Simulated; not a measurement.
Reactions of C2H3FSe, SMILES `C=C(F)[SeH]`.

Gas-phase electronic energies from the program, PBE0-D4/def2-TZVP geometries. CCSD(T)/CBS adds triple-zeta CCSD(T) − MP2 to the extrapolated MP2 energy (def2 sets, frozen cores). This one scheme is used for every species, atoms too. No spin–orbit coupling; open shells (•) take unrestricted orbitals. Spin–orbit coupling would lower the free atoms: a little for C, F; clearly for Se. def2 core potentials past Kr. For Br, In, Se outer-core shells are correlated without core-valence functions, so the limit isn't a true one: a few kJ/mol of doubt a bond, and 10 to 20 or more in all where bonds break to atoms. Scalar relativity is left out up to krypton. Each species was taken in one conformer, which may not be the lowest. Close contacts that the SMILES don't draw, and that count in the energies: Se···B 2.28 Å in `C#CB[SiH2][SeH]`.

```json
{"reaction": "`C=C(F)[SeH]` + `C#CB[SiH2]C` → `C#CB[SiH2][SeH]` + `C=C(C)F`", "HF/CBS(def2) (kJ/mol)": "-59", "CCSD(T)/CBS(def2) (kJ/mol)": "-99"}
{"reaction": "`C=C(F)[SeH]` + `OPO` → `OP(O)[SeH]` + `C=CF`", "HF/CBS(def2) (kJ/mol)": "-71", "CCSD(T)/CBS(def2) (kJ/mol)": "-74"}
{"reaction": "`C=C(F)[SeH]` + `C[BH][AlH][F]` → `[F][AlH][SeH]` + `C=C(F)BC`", "HF/CBS(def2) (kJ/mol)": "-243", "CCSD(T)/CBS(def2) (kJ/mol)": "-233"}
{"reaction": "`C=C(F)[SeH]` → 2 C• + F• + 3 H• + Se•", "HF/CBS(def2) (kJ/mol)": "1772", "CCSD(T)/CBS(def2) (kJ/mol)": "2565"}
{"reaction": "`C=C(F)[SeH]` + HCl → `C=C(Cl)[SeH]` + H–F", "HF/CBS(def2) (kJ/mol)": "5", "CCSD(T)/CBS(def2) (kJ/mol)": "-22"}
{"reaction": "`C=C(F)[SeH]` + `FCO[SiH2]Br` → `FCO[SiH2][SeH]` + `C=C(F)Br`", "HF/CBS(def2) (kJ/mol)": "57", "CCSD(T)/CBS(def2) (kJ/mol)": "48"}
{"reaction": "`C=C(F)[SeH]` + `[CH3][InH2]` → `C=[C](F)[InH][CH3]` + H₂Se", "HF/CBS(def2) (kJ/mol)": "-37", "CCSD(T)/CBS(def2) (kJ/mol)": "-40"}
{"reaction": "`C=C(F)[SeH]` + `N=C(N)BCl` → `N=C(N)[SeH]` + `C=C(F)BCl`", "HF/CBS(def2) (kJ/mol)": "-40", "CCSD(T)/CBS(def2) (kJ/mol)": "-33"}
{"reaction": "`C=C(F)[SeH]` + `N=CCl` → `N=C(Cl)[SeH]` + `C=CF`", "HF/CBS(def2) (kJ/mol)": "-4", "CCSD(T)/CBS(def2) (kJ/mol)": "-10"}
{"reaction": "`C=C(F)[SeH]` + `F[SiH](F)Cl` → `F[SiH](F)[SeH]` + `C=C(F)Cl`", "HF/CBS(def2) (kJ/mol)": "66", "CCSD(T)/CBS(def2) (kJ/mol)": "60"}
```

Largest T1 diagnostic: 0.014, for `N=C(N)BCl`.

Wall-clock times of runs on species here (2 to 12 atoms): PBE0-D4/def2-TZVP relaxation (27 runs), 0.65 to 93 s each; PBE0-D4/def2-TZVP vibrational analysis (23 runs), 1.2 s to 3.3 min each. They ran on 2 to 4 threads of various AMD EPYC, Arm Neoverse and Intel Xeon processors (where recorded). Some hosts were shared, and the program was a development build.
